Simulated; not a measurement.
Og I, configuration [Rn] 5f14 6d10 7s2 7p6 (a chosen configuration; the ground configuration is not known).

Calculated with a radial shooting solver on a logarithmic mesh with Libxc functionals: scalar-relativistic Kohn-Sham, PBE, spin-polarised, spherical densities, point nucleus.

Energy parts (hartree):
| part | energy |
|---|---|
| total | -54493.0261 |
| kinetic | 79189.8683 |
| electron-nucleus | -151770.6896 |
| Hartree | 18849.3361 |
| exchange-correlation | -761.5409 |

Orbitals (lengths in bohr, moments of r in powers of bohr; <r^-3> diverges for s and p1/2; r(max) is where P^2 peaks):
orbital  occ.  eigenvalue (hartree)      <r^4>    r(max)  <r^-3>
1s          2             -8307.749  4.150e-08  0.004349       -
2s          2             -1742.681  4.842e-06   0.03019       -
2p          6             -1231.830  7.056e-06   0.02961  151700
3s          2             -472.9521  0.0001772   0.08896       -
3p          6             -338.1765  0.0003036    0.1006   40920
3d         10             -269.5910  0.0002507   0.08396    3265
4s          2             -139.3138   0.003300    0.1982       -
4p          6             -96.02378   0.006027    0.2291   12160
4d         10             -70.00512   0.007378    0.2325   921.9
4f         14             -46.96695   0.006480    0.1950   216.2
5s          2             -38.61024    0.04582    0.3930       -
5p          6             -24.06133    0.09188    0.4620    3622
5d         10             -14.37747     0.1518    0.5064   247.4
6s          2              -8.32192     0.6826    0.7604       -
5f         14              -5.67774     0.2943    0.5456   45.60
6p          6              -4.10590      1.758    0.9354   840.0
6d         10              -1.32117      5.618     1.148   41.17
7s          2              -1.05199      17.86     1.598       -
7p          6              -0.26053      112.3     2.267   93.44

The highest occupied level is 7p at -7.089 eV. The density falls to 0.001 e/bohr^3 at r = 4.78 bohr. Summed over all electrons, <r^2> = 97.66 bohr^2, which gives a Langevin (diamagnetic) susceptibility term of -77.3 x 10^-6 cm^3/mol.

The run behind this took 0.41 s of wall time on one thread (processor not recorded).
